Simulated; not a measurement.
Values are calculated unless marked as measured or tabulated.
Coulomb parameter of the 5f shell of the berkelium ion Bk+ in the model configuration [Rn] 5f8.5 7s1.5, as a second difference U = [E(n + 0.5) + E(n - 0.5) - 2 E(n)] / (0.5)^2 with all orbitals relaxed. "Bare": the charge of the atom changes with n. "Screened": the 7s shell takes up the change at fixed total charge, which measures U(5f,5f) + U(7s,7s) - 2 U(5f,7s). Code: a radial shooting solver on a logarithmic mesh with Libxc functionals. Model: scalar-relativistic Kohn-Sham, PBE, spin-unpolarised, spherical densities, finite nucleus; Fermi nuclear charge, rms radius 5.82 fm (estimated from 0.836 A^(1/3) + 0.57 fm).

start: configuration [Rn] 5f8.5 7s1.5; E - E(n) (eV) 0.000
bare +0.5: configuration [Rn] 5f9 7s1.5; E - E(n) (eV) -4.848
bare -0.5: configuration [Rn] 5f8 7s1.5; E - E(n) (eV) 7.991
screened +0.5: configuration [Rn] 5f9 7s1; E - E(n) (eV) -0.929
screened -0.5: configuration [Rn] 5f8 7s2; E - E(n) (eV) 1.916

U(bare) = 12.573 eV, U(screened by 7s) = 3.948 eV, against the Slater integral F0(5f,5f) = 20.741 eV with frozen orbitals.

Cost: 5 timed runs behind this took 0.17 to 0.18 s of wall time each (median 0.18 s), on one thread (processor not recorded).
